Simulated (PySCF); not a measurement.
# Excitation energy of Rn²⁺ by level of theory

Rn²⁺ [Xe] 4f14 5d10 6s2 6p4 (3P) → Rn²⁺ [Xe] 4f14 5d10 6s1 6p4 7s1 (5P), as a difference of total energies. Computed with PySCF 2.14 in aug-cc-pV5Z-PP with ECP60MDF (8s8p6d4f3g2h, 139 functions), with a scalar-relativistic core potential. Correlated levels: valence: 5s2 5p6 5d10 frozen. The calculations carry no spin-orbit coupling.

```
           method  excitation energy (cm⁻¹)
              UHF                    223760
              LDA                    231850
              PBE                    228600
             PBE0                    229650
    MP2 (valence)                    223130
SCS-MP2 (valence)                    224650
```

Spin-orbit coupling is strong in these open shells (close to jj coupling). The scalar numbers leave it out and a first-order estimate fails, so it can dominate the gap to the real levels.

The promoted electron is Rydberg-like, and one or two diffuse shells describe it only roughly, which tends to raise the upper state.

One determinant can mix LS terms or lose the atom's symmetry, so its energy needn't be that of a pure term.
